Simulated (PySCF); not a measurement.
AlH2, charge -1, multiplicity 1. Atoms are numbered in the order given.

```xyz
3

Al     0.0000     0.0000    -0.1550
H      0.0000     1.2352     1.0077
H      0.0000    -1.2352     1.0077
```
Charge -1, spin multiplicity 1.

Geometry: B3LYP-D3(BJ)/def2-TZVPD.

The numbers are results of M06-2X/def2-TZVPD (PySCF), not measurements.

Mulliken values depend strongly on the basis, most of all with diffuse functions as here. ESP charges are fitted to the potential on shells at 1.4 to 2.0 van der Waals radii. Atomic charges (e):

```json
[
 {"atom": "Al1", "meta-Löwdin": "-0.56", "ESP fit": "-0.72", "IAO": "?", "Mulliken": "-0.69"},
 {"atom": "H2", "meta-Löwdin": "-0.22", "ESP fit": "-0.14", "IAO": "?", "Mulliken": "-0.16"},
 {"atom": "H3", "meta-Löwdin": "-0.22", "ESP fit": "-0.14", "IAO": "?", "Mulliken": "-0.16"}
]
```

Problem. Fill in the missing entries. (The exact figures need the calculation; the answer reports its results.)

Solution. 
- Al1, IAO: -0.48
- H2, IAO: -0.26
- H3, IAO: -0.26
